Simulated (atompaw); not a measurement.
# PBE PAW (atompaw) dataset for Cd (Z = 48), scalar-relativistic all-electron reference.

The input file (atompaw 4.2.0.5):

```
Cd 48
GGA-PBE scalarrelativistic loggrid 1500 logderivrange -3 5 201
5 5 4 0 0 0
5 1 0
0 0 0
c
c
c
c
v
c
c
c
v
c
v
2
3.00 2.55 2.35 1.90
y
2.65
n
y
2.1
n
y
-0.35
n
custom rrkj vanderbiltortho sinc
bessel
3.00
2.25
3.00
3.00
3.00
1.15
PWSCFOUT
UPFDX 0.0125d0 UPFXMIN -7.d0 UPFZMESH 48.d0
END
```

Command:

```bash
atompaw < Cd.input > Cd.log
```

Output (summary file):

```
[... start of the log left out ...]
   Valence                  :     -381.82615464377909

 PAW parameters:
       lmax =            2
         rc =    3.0149649684068973
        irc =         1122
   rc_shape =    2.5568886310610623
    rc_vloc =    2.3648834018691964
    rc_core =    1.9038651241192739
   Vloc: truncated form - Vps(r)=A.sin(qr)/r for r<rc
   Projector type: RRKJ pseudization + Vanderbilt ortho.
   Sinc^2 compensation charge shape zeroed at   2.5569E+00

 Number of basis functions     6
 No.   n  nodes  l      Energy         Cp coeff         Occ
  1    5    4    0   -0.4159827E+00  0.7932685E+01  0.2000000E+01
  2  999    5    0    0.2650000E+01  0.1919616E+01  0.0000000E+00
  3    5    3    1   -0.8697720E-01  0.5134242E+02  0.0000000E+00
  4  999    4    1    0.2100000E+01  0.4363535E+00  0.0000000E+00
  5    4    1    2   -0.8623656E+00 -0.3034761E+01  0.1000000E+02
  6  999    2    2   -0.3500000E+00 -0.1597313E+00  0.0000000E+00

 Eigenvalues of overlap operator (in the basis of projectors):
    1       -3.46373355E-01
    2        7.96451451E-02
    3        3.77239088E-01
    4        1.73300389E+01
    5        2.35124655E+01
    6        6.03104448E+01

The overlap operator has at least one negative eigenvalue!
It might be not positive definite...
Program is stopping.
This probably means that your projectors are too similar
or that your PAW basis is incomplete.
Advice: try to change your input parameters (f.i. : reference energies).
```

The run stopped because the overlap operator built from these waves and projectors is not positive definite.

The run took about 2.7 s on one core of a shared server CPU.
